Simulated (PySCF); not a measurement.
These 2 structures share the formula C6H15AlS. Theory: PBE0-D3(BJ)/def2-SVP geometry optimisation, gas phase in PySCF 2.14.0. One conformer each; no zero-point energy, no entropy. No frequencies were run at this level. Point groups hold within 0.08 Å.

**Question.** Order them by energy at this level, lowest first, and give relative energies in kJ/mol.
A. AlMe2(StBu), `[CH3][Al]([CH3])[S]C(C)(C)C`
B. `[CH3:1][C@@H:2]1[CH2:3][C@H:4]1[AlH2-:5][S+:6]([CH3:7])[CH3:8]` with C3–C4–Al5–S6 146°, C4–Al5–S6–C7 -169°

**Answer.** A (0.0), B (215.8).

| SMILES | E (Eh) | E rel (kJ/mol) | dipole (D) | point group | A, B, C (MHz) |
| --- | --- | --- | --- | --- | --- |
| [CH3][Al]([CH3])[S]C(C)(C)C | -877.44697 | 0.0 | 1.76 | near Cs | 2021, 872.7, 803.4 |
| C[C@@H]1C[C@H]1[AlH2-][S+](C)C | -877.36477 | 215.8 | 4.45 | C1 | 2299, 769.2, 629.1 |

Timing: of two timed runs behind this (PBE0-D3(BJ)/def2-SVP geometry optimisation), the shorter needed 53 s of wall time and the longer 5.8 min, on 1 to 2 threads of Intel Xeon 6975P-C (where recorded). Some shared hosts.
